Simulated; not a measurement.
Reaction (ligand exchange at the Si–N bond): `CC(C)[Si]N` + HCl → `CC(C)[Si]Cl` + NH₃

Isolated molecules relaxed with PBE0-D4/def2-TZVP; ΔE leaves out vibrations. CCSD(T)/CBS adds triple-zeta CCSD(T) − MP2 to the extrapolated MP2 energy (def2 sets, frozen cores). This one scheme is used for every species. Functionals use def2-TZVPP. Each species was taken in one conformer, which may not be the lowest.

`CC(C)[Si]N`:

Z-matrix (Å, degrees):
```
C
C 1 1.520
H 1 1.096 2 111.3
H 1 1.096 2 111.4 3 118.8
H 1 1.094 2 112.2 3 -121.1
C 2 1.531 1 111.4 3 -62.5
Si 2 1.926 1 118.5 3 63.4
H 2 1.102 1 108.5 3 -179.9
H 6 1.095 2 111.1 1 61.3
H 6 1.095 2 111.3 1 -58.1
H 6 1.094 2 112.1 1 -178.7
N 7 1.707 2 100.8 1 -2.5
H 12 1.010 7 126.5 2 0.4
H 12 1.008 7 121.4 2 -179.5
```

HCl:

```xyz
2

Cl   -0.388   -0.290    0.417
H     0.388    0.290   -0.417
```

`CC(C)[Si]Cl`:

Cartesian coordinates in Å:
```
C -0.148 -0.702 -1.138
C -0.373 -0.347 0.324
C -0.332 1.169 0.560
Si 0.811 -1.085 1.618
Cl 2.650 -0.650 0.716
H 0.835 -0.363 -1.474
H -0.901 -0.226 -1.775
H -0.204 -1.780 -1.312
H -1.363 -0.710 0.635
H -1.147 1.664 0.023
H -0.439 1.439 1.618
H 0.611 1.591 0.205
```

NH₃:

Z-matrix (Å, degrees):
```
N
H 1 1.013
H 1 1.013 2 107.1
H 1 1.013 2 107.1 3 -114.5
```

| species | B2PLYP energy (Eh) |
| --- | --- |
| `CC(C)[Si]N` | -463.77452 |
| HCl | -460.68739 |
| `CC(C)[Si]Cl` | -867.93409 |
| NH₃ | -56.53655 |

Question: Work out ΔE.

Answer: ΔE = (-867.93409) + (-56.53655) − (-463.77452) − (-460.68739) = -0.00873 Eh = -5.5 kcal/mol. CCSD(T)/CBS gives -5.7 kcal/mol.

Largest T1 diagnostic among the species: 0.012.

Leaving LDA and LC-ωPBE aside and taking each functional with its dispersion term where it has one, the values, not all of them listed here, spread over 1.8 kcal/mol, from B97M-V to CAM-B3LYP-D4. LDA lies +2.4 kcal/mol from PBE without D4. In def2-TZVPP, CCSD(T) changes the Hartree–Fock value by +1.4 kcal/mol (the triples alone add −0.0 kcal/mol) and MP2 changes it by +0.8 kcal/mol. At CCSD(T), def2-SVP lies +2.2 kcal/mol from the extrapolated value and def2-TZVPP +0.9 kcal/mol.

Wall-clock times of runs on species here (2 to 14 atoms): PBE0-D4/def2-TZVPP single point (4 runs), 0.2 to 4.1 s each; CAM-B3LYP-D4/def2-TZVPP single point (4 runs), 0.25 to 4.9 s each; CCSD(T)/def2-SVP single point (4 runs), 0.1 to 7.5 s each; B97M-V/def2-TZVPP single point (4 runs), 0.7 to 13 s each; PBE0-D4/def2-TZVP relaxation (4 runs), 0.65 to 94 s each; CCSD(T)/def2-TZVPP single point (4 runs), 0.25 s to 4.3 min each. They ran on 2 to 4 threads of various AMD EPYC and Arm Neoverse processors (where recorded). Some hosts were shared, so the times are rough. The program was a development build.
